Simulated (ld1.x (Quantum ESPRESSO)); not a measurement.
**Transferability test, PAW potential for vanadium (V)**

ld1.x (Quantum ESPRESSO) 7.5 input, shortened:

```
&input
   title='V', zed=23., rel=1, dft='PBESOL', iswitch=3,
   config='[Ar] 3d3 4s0 4p0'
 /
 &inputp
   pseudotype=3, lpaw=.true., tm=.true., lloc=-1, rcloc=2.50,
   nlcc=.true., rcore=1.55,
   which_augfun='PSQ', rmatch_augfun_nc=.true.
 /
6
4S  1  0   0.00   0.00  2.35  2.70  0.0
4S  1  0   0.00  -0.85  2.35  2.70  0.0
4P  2  1   0.00   0.00  2.55  3.50  0.0
4P  2  1   0.00   0.15  2.55  3.50  0.0
3D  3  2   3.00   0.00  2.25  2.35  0.0
3D  3  2   0.00  -1.15  2.25  2.35  0.0
 &test
   configts(1)='3d3 4s0 4p0'
 /
```

Energies are relative to the spin-unpolarised reference configuration 3d3 4s0 4p0; without spin polarisation the order of configurations can differ from experiment.

```json
{"valence configuration": "3d3 4s2 4p0", "charge": "0", "ΔE all-electron (eV)": "-21.953", "error AE − PS (meV)": "-10"}
{"valence configuration": "3d3 4s1 4p0", "charge": "+1", "ΔE all-electron (eV)": "-14.203", "error AE − PS (meV)": "-4.7"}
{"valence configuration": "3d2 4s0 4p0", "charge": "+3", "ΔE all-electron (eV)": "28.850", "error AE − PS (meV)": "-530"}
{"valence configuration": "3d3.5 4s1.5 4p0", "charge": "0", "ΔE all-electron (eV)": "-21.901", "error AE − PS (meV)": "-43"}
{"valence configuration": "3d3 4s1 4p1", "charge": "0", "ΔE all-electron (eV)": "-18.585", "error AE − PS (meV)": "-5.1"}
{"valence configuration": "3d4 4s1 4p0", "charge": "0", "ΔE all-electron (eV)": "-21.372", "error AE − PS (meV)": "-107"}
{"valence configuration": "3d1 4s0 4p0", "charge": "+4", "ΔE all-electron (eV)": "74.681", "error AE − PS (meV)": "-2799"}
```

Levels in the configuration 3d4 4s1 4p0:

```csv
level,all-electron (eV),pseudo (eV)
3d,-2.441,-2.357
4s,-3.883,-3.936
```

Time and hardware: the calculation behind this took 1.6 s (wall time) on one thread (processor not recorded).
